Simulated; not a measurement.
One change: `C=C[O][GaH2]` becomes `C=C[O][AlH2]`.

PBE0-D4/def2-TZVP geometries, multiplicity 1. Each molecule was computed in one conformer, which needn't be the lowest.

Scalar relativity is left out up to krypton.

```json
{"property": "zero-point energy (PBE0-D4/def2-TZVP) / kJ/mol", "`C=C[O][GaH2]`": "157.4"}
{"property": "HOMO energy (PBE/def2-TZVPP) / eV", "`C=C[O][GaH2]`": "-5.57"}
{"property": "LUMO energy (PBE0/def2-TZVPP) / eV", "`C=C[O][GaH2]`": "-1.51"}
{"property": "LUMO energy (ωB97M-V/def2-TZVPP) / eV", "`C=C[O][GaH2]`": "0.18"}
{"property": "HOMO energy (PBE0/def2-TZVPP) / eV", "`C=C[O][GaH2]`": "-6.67"}
{"property": "HOMO–LUMO gap (B3LYP/def2-TZVPP) / eV", "`C=C[O][GaH2]`": "4.67"}
```

Q: Give the same properties after the change, and the shifts. (Best estimate.)

A: the program gave:
```
                                      property  `C=C[O][AlH2]`  shift
zero-point energy (PBE0-D4/def2-TZVP) / kJ/mol           157.7    0.3
             HOMO energy (PBE/def2-TZVPP) / eV           -5.68  -0.11
            LUMO energy (PBE0/def2-TZVPP) / eV           -1.29   0.22
         LUMO energy (ωB97M-V/def2-TZVPP) / eV            0.30   0.12
            HOMO energy (PBE0/def2-TZVPP) / eV           -6.78  -0.11
         HOMO–LUMO gap (B3LYP/def2-TZVPP) / eV            5.06   0.39
```

With PBE0 the HOMO falls by 0.11 eV and the LUMO rises by 0.22 eV, so the gap widens by about 0.33 eV. PBE moves the HOMO by -0.11 eV and ωB97M-V by -0.12 eV.

B3LYP here is the variant with VWN-RPA as its local correlation; programs differ in this.

Positive LUMOs are unbound, so they and the gaps depend on the basis.

Wall times of runs on species here (9 atoms): PBE0-D4/def2-TZVPP single point (2 runs), 3.2 s each; B97M-V/def2-TZVPP single point (2 runs), 10 to 12 s each; wB97M-V/def2-TZVPP single point (2 runs), 13 s each; PBE0-D4/def2-TZVP relaxation (2 runs), 37 to 46 s each; PBE0-D4/def2-TZVP vibrational analysis (2 runs), 2.1 to 2.3 min each. They ran on 2 threads of Arm Neoverse V1 or Arm Neoverse V2. The hosts were shared with other jobs. The program was a development build.
